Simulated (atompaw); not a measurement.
# copper (Cu) PAW (atompaw): all-electron and pseudo phase curves

copper (Cu), PAW, made with atompaw 4.2.0.5 (LDA (PW92), scalar-relativistic). Core [Ar], reference 3d10 4s0.5 4p0.5. Waves: 4s (bound): rc 2.60 bohr; 4s channel at 0.05 Ry: rc 2.60 bohr; 4p (bound): rc 2.60 bohr; 4p channel at 2 Ry: rc 2.60 bohr; 3d (bound): rc 1.05 bohr; 3d channel at 1.4 Ry: rc 1.05 bohr. Local part: troulliermartins scheme with l = 3 at 0 Ry, radius 1.85 bohr. Core correction: smooth core density matched at 2.10 bohr. Augmentation charge: sinc compensation charge, radius 2.15 bohr; PAW radius 2.60 bohr; waves and projectors: custom polynom2 7 10 vanderbiltortho.

The phase is arctan(r·u′/u) with u = r·R(r), unwrapped; energies in Ry, scanned from -2 to 5 Ry. A pole is an energy at which the radial function vanishes at the test radius. The pseudo phase is shifted by a multiple of π to meet the all-electron one at the reference energy, and phase errors are pseudo minus all-electron; the curves can meet again beyond the range given. Levels narrower than the energy grid can be missing from the lists of poles.

For each channel, where are the poles, and over which energies does the pseudopotential scatter like the atom?

```tsv
channel	radius (bohr)	reference energy (Ry)	poles, all-electron	poles, pseudo	unbroken range about the reference energy with phases within 0.05 rad	phase error 1 Ry above the reference energy (rad)
s	2.62	-0.42	1.07	1.04, 1.59	below 1.4	-0.001
p	2.62	-0.10	2.10	2.10	below 4.0	-0.001
d	2.62	-0.47	-0.38, 3.98	-0.38, 3.98	the whole range	+0.000
```

A Bessel basis up to 400 Ry misses an occupied level by 0.18 Ry, so cutoffs and ghosts were not judged.

Phases in the p channel:

```json
{"E (Ry)": "-2.00", "all-electron": "1.271", "pseudo": "1.270"}
{"E (Ry)": "-1.76", "all-electron": "1.247", "pseudo": "1.247"}
{"E (Ry)": "-1.52", "all-electron": "1.218", "pseudo": "1.217"}
{"E (Ry)": "-1.28", "all-electron": "1.179", "pseudo": "1.179"}
{"E (Ry)": "-1.04", "all-electron": "1.127", "pseudo": "1.127"}
{"E (Ry)": "-0.80", "all-electron": "1.054", "pseudo": "1.053"}
{"E (Ry)": "-0.56", "all-electron": "0.941", "pseudo": "0.941"}
{"E (Ry)": "-0.32", "all-electron": "0.753", "pseudo": "0.753"}
{"E (Ry)": "-0.08", "all-electron": "0.412", "pseudo": "0.412"}
{"E (Ry)": "0.16", "all-electron": "-0.148", "pseudo": "-0.149"}
{"E (Ry)": "0.40", "all-electron": "-0.710", "pseudo": "-0.711"}
{"E (Ry)": "0.64", "all-electron": "-1.052", "pseudo": "-1.053"}
{"E (Ry)": "0.88", "all-electron": "-1.242", "pseudo": "-1.243"}
{"E (Ry)": "1.12", "all-electron": "-1.357", "pseudo": "-1.357"}
{"E (Ry)": "1.36", "all-electron": "-1.434", "pseudo": "-1.434"}
{"E (Ry)": "1.60", "all-electron": "-1.490", "pseudo": "-1.490"}
{"E (Ry)": "1.84", "all-electron": "-1.533", "pseudo": "-1.533"}
{"E (Ry)": "2.08", "all-electron": "-1.569", "pseudo": "-1.569"}
{"E (Ry)": "2.32", "all-electron": "-1.599", "pseudo": "-1.600"}
{"E (Ry)": "2.56", "all-electron": "-1.628", "pseudo": "-1.628"}
{"E (Ry)": "2.80", "all-electron": "-1.655", "pseudo": "-1.656"}
{"E (Ry)": "3.04", "all-electron": "-1.681", "pseudo": "-1.684"}
{"E (Ry)": "3.28", "all-electron": "-1.710", "pseudo": "-1.715"}
{"E (Ry)": "3.52", "all-electron": "-1.740", "pseudo": "-1.752"}
{"E (Ry)": "3.76", "all-electron": "-1.776", "pseudo": "-1.799"}
{"E (Ry)": "4.00", "all-electron": "-1.819", "pseudo": "-1.869"}
{"E (Ry)": "4.24", "all-electron": "-1.874", "pseudo": "-1.990"}
{"E (Ry)": "4.48", "all-electron": "-1.950", "pseudo": "-2.279"}
{"E (Ry)": "4.72", "all-electron": "-2.062", "pseudo": "-3.253"}
{"E (Ry)": "4.96", "all-electron": "-2.244", "pseudo": "-4.219"}
```

The atompaw run behind this took 7.2 s of wall time on one thread (processor not recorded).
